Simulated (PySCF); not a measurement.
**Eu(Cp)(COT) at several levels of theory**

Computed with PySCF 2.14.0 (density fitting, no spin-orbit coupling) at the geometry relaxed with PBE0:

```xyz
27
Eu(Cp)(COT) (singlet in the valence; each metal's 4f electrons, 6 of them, lie in its core potential, out of spins and levels)
Eu    0.0004    0.0000    0.0434
C     1.2055    0.0000    2.4813
C     0.3724    1.1466    2.4808
C    -0.9754    0.7086    2.4801
C    -0.9754   -0.7086    2.4801
C     0.3724   -1.1466    2.4808
H     2.2962    0.0000    2.5103
H     0.7094    2.1839    2.5096
H    -1.8578    1.3497    2.5079
H    -1.8578   -1.3497    2.5079
H     0.7094   -2.1839    2.5096
C     1.8501    0.0000   -1.7872
C     1.3083   -1.3083   -1.7871
C     0.0001   -1.8501   -1.7867
C    -1.3083   -1.3083   -1.7863
C    -1.8500    0.0000   -1.7864
C    -1.3083    1.3083   -1.7863
C     0.0001    1.8501   -1.7867
C     1.3083    1.3083   -1.7871
H     2.9410    0.0000   -1.7119
H     2.0796   -2.0796   -1.7116
H     0.0001   -2.9409   -1.7110
H    -2.0796   -2.0796   -1.7104
H    -2.9409    0.0000   -1.7103
H    -2.0796    2.0796   -1.7104
H     0.0001    2.9409   -1.7110
H     2.0796    2.0796   -1.7116
```

| level | basis | state | HOMO (eV) | gap (eV) | charge on Eu1 (e) | population of f-type functions on Eu1 (polarisation alone where 4f lies in the core) | dipole about the centre of mass (D) | largest force component (eV/Å) |
| --- | --- | --- | --- | --- | --- | --- | --- | --- |
| PBE0 | Eu lcecp-1-SVP with ECP52, C def2-SVP, H def2-SVP | singlet | -5.73 | 5.06 | 0.71 | 0.07 | 1.20 | 0.01 |
| BP86 | the same | singlet | -4.98 | 3.41 | 0.43 | 0.06 | 1.00 | 0.36 |
| TPSSh | the same | singlet | -5.19 | 4.18 | 0.65 | 0.06 | 1.15 | 0.26 |
| M06-L | the same | singlet | -5.01 | 3.68 | 0.82 | 0.06 | 1.16 | 0.14 |

In the lcecp rows the 4f levels are missing from HOMO and gap, and the state counts the valence alone.

Charges are Mulliken's, which hang on the basis. The relaxation used the grid (50, 194), these runs (75, 302) or, all-electron (x2c bases, spin-free X2C Hamiltonian), (99, 590).

Problem. What does revPBE with Eu lcecp-1-SVP with ECP52, C def2-SVP, H def2-SVP give here?

Solution. state singlet, HOMO (eV) -4.82, gap (eV) 3.48, charge on Eu1 (e) 0.52, population of f-type functions on Eu1 (polarisation alone where 4f lies in the core) 0.07, dipole about the centre of mass (D) 1.05, largest force component (eV/Å) 0.49. Time: 42 s on 8 threads of Arm Neoverse V1, on a shared host, from an already converged density.

In the first row's basis the gap widens with exact exchange: 3.4 to 3.7 eV for BP86, revPBE, M06-L (none); 4.2 to 5.1 eV for TPSSh, PBE0 (a fixed share).

No frequency check is given that shows the relaxed geometry to be a minimum. An lcecp potential fixes the number of 4f electrons, so in runs with it no electron can move into or out of that shell.
